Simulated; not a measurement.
trans-TcCl(PEt3)(CO)4 (C10H15ClO4PTc). Charge 0, multiplicity 1. Geometry r2SCAN-D4/def2-SVP, basis def2-TZVP.

Cartesian coordinates in Å:
```
C 0.4386 1.7037 -0.1782
C 1.5259 1.8520 -1.2361
C -1.1232 -0.2759 -1.6444
C -1.9654 0.8676 -2.1986
C -1.6591 0.2487 1.1571
C -1.2414 0.8140 2.5118
C 2.3202 -1.4947 -1.1343
C 0.4161 -2.2336 2.2375
C 2.4318 -0.4426 1.4821
C 0.1514 -3.0790 -0.3863
Cl 2.9191 -3.5274 1.0667
O 2.9540 -1.4153 -2.0886
O -0.0442 -2.5823 3.2294
O 3.0908 0.3173 2.0375
O -0.5069 -3.8624 -0.9089
P -0.2589 -0.0034 -0.0271
Tc 1.2745 -1.7311 0.5264
H -0.4030 2.3931 -0.3702
H 0.8369 1.9663 0.8165
H 1.1838 1.5337 -2.2340
H 1.8447 2.9029 -1.3161
H 2.4172 1.2579 -0.9853
H -1.7353 -1.1834 -1.4951
H -0.3381 -0.5689 -2.3633
H -2.7531 1.1869 -1.4982
H -1.3523 1.7494 -2.4408
H -2.4664 0.5546 -3.1281
H -2.4083 0.9059 0.6817
H -2.1313 -0.7427 1.2745
H -0.9026 1.8582 2.4297
H -2.0894 0.7989 3.2134
H -0.4261 0.2319 2.9692
```

| run | HOMO (eV) | LUMO (eV) |
| --- | --- | --- |
| A | -6.40 | -1.76 |
| B | -5.23 | -2.62 |
| C | -5.48 | -2.53 |
| D | -6.01 | -2.13 |

In the def2 sets Tc takes a core potential; there is no spin–orbit coupling. HSE06 is defined as in plane-wave codes, on full-range PBE exchange. Single mean-field runs in def2-TZVP are fitted with def2-universal-jkfit. Another isomer (singlet) lies 0.46 eV lower at PBE0-D4/def2-TZVP; other spin states weren't run for this one.

Question: The runs used HSE06, PBE, PBE0, r2SCAN. Estimate which is which.

Answer: A PBE0 (25 % exact exchange); B PBE (0 % exact exchange); C r2SCAN (0 % exact exchange); D HSE06 (range-separated). Exact exchange lowers occupied and raises empty levels; among semilocal functionals meta-GGAs tend to open the gap a little, and such runs are hard to tell apart. The gap grows from 2.61 eV (PBE) to 4.64 eV (PBE0).

Run times: 4 timed runs behind this (inputs of 32 atoms) took 3.2 to 5 s of wall time each, on one NVIDIA H100 GPU, with 2 threads of AMD EPYC 7R13. Among them: PBE0-D4/def2-TZVP single point, 3.2 s; r2SCAN-D4/def2-TZVP single point, 4.2 s. Launch command: `dft run in.yaml --threads 2 --pin off --events-out ev --progress --plain --max-ram 22528MiB --backend cuda --devices 0, --max-vram 18GiB`. Each time covers all that its run computed. The hosts and some GPUs were shared, and the program was a development build.
